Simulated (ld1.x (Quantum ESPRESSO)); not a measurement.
**Hf (Z = 72) ultrasoft: all-electron and pseudo phase curves**

```
Element                 : hafnium
Generator               : ld1.x (Quantum ESPRESSO) 7.5
Type                    : ultrasoft
Functional              : LDA (PZ)
Relativity              : fully relativistic
Frozen core             : [Kr] 4d10 4f14 5s2
Valence charge          : 10
Reference configuration : 5p6 5d2 6s0 6p0 (charge +2)
Partial waves           : 6s (bound, empty): rcut 1.90, rcutus 2.35 bohr; 6s channel at 0.75 Ry: rcut 1.90, rcutus 2.35 bohr; 5p (bound): rcut 1.80, rcutus 2.30 bohr; 6p (bound, empty): rcut 1.80, rcutus 2.30 bohr; 5d (bound): rcut 2.00, rcutus 2.20 bohr; 5d channel at -0.55 Ry: rcut 2.00, rcutus 2.20 bohr
Local potential         : all-electron potential smoothed inside 2.00 bohr (lloc = -1)
Core correction         : Bessel-smoothed model core, default radius (core density twice the valence density)
Augmentation charge     : PSQ, inside the norm-conserving radii
```

Open shells are filled in proportion to 2j + 1 (rel_dist='average').

The phase is arctan(r·u′/u) with u = r·R(r), unwrapped; energies in Ry, scanned from -6 to 5 Ry. A pole is an energy at which the radial function vanishes at the test radius. The pseudo phase is shifted by a multiple of π to meet the all-electron one at the reference energy, and phase errors are pseudo minus all-electron; the curves can meet again beyond the range given. Levels narrower than the energy grid can be missing from the lists of poles.

Task: For each channel, where are the poles, and over which energies does the pseudopotential scatter like the atom?

Result:

```
channel  radius (bohr)  reference energy (Ry)  poles, all-electron       poles, pseudo  unbroken range about the reference energy with phases within 0.05 rad  phase error 1 Ry above the reference energy (rad)
      s           2.56                  -1.31          -5.99, 1.90                1.83                                                            -5.7 to 4.1                                             -0.004
   p1/2           2.56                  -0.94          -4.03, 3.23  -4.02, -1.67, 0.30                                                           -1.2 to -0.7                                             -0.866
   p3/2           2.56                  -0.87          -3.38, 3.88  -3.37, -1.74, 2.56                                                           -1.5 to -0.3                                             -0.247
   d3/2           2.56                  -1.28                -0.45               -0.45                                                              below 2.0                                             +0.000
   d5/2           2.56                  -1.23                -0.35               -0.35                                                              below 2.2                                             +0.000
```

The ghost test of this file was not conclusive. Its overlap operator is not positive definite in a basis up to 400 Ry (lowest eigenvalue s -0.06, p1/2 -10.10, p3/2 -1.84), so the file is unfit for use: the generalised eigenproblem breaks down once the basis is large enough, and its test numbers describe a broken file.

Phases in the p1/2 channel:

```csv
E (Ry),all-electron,pseudo
-6.00,1.366,4.524
-5.48,1.343,4.505
-4.96,1.299,4.470
-4.44,1.077,4.284
-3.92,-1.648,1.512
-3.40,-1.765,1.418
-2.88,-1.820,1.389
-2.36,-1.877,1.385
-1.84,-1.954,-1.514
-1.32,-2.086,-2.168
-0.80,-2.367,-2.386
-0.28,-3.075,-4.000
0.24,-3.951,-4.684
0.76,-4.332,-4.848
1.28,-4.497,-4.942
1.80,-4.586,-5.029
2.32,-4.644,-5.133
2.84,-4.686,-5.283
3.36,-4.721,-5.531
3.88,-4.751,-5.962
4.40,-4.780,-6.551
4.92,-4.811,-7.015
```

Cost: the run behind this took 1.5 s of wall time on one thread (processor not recorded).
